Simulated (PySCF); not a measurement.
Trial structure: CrO, multiplicity 3.

```xyz
2

Cr     0.0388    -0.0153    -0.8298
O     -0.0388     0.0153     0.8298
```
Charge 0, spin multiplicity 3.

Calculation: PBE0-D3(BJ)/def2-SVP, unrestricted, density fitting (PySCF).

The optimiser reports convergence, but the SCF then moved to another state, on which the largest gradient component is 0.0021 Eh/bohr. The end point is not a stationary point of that state (6 evaluations).
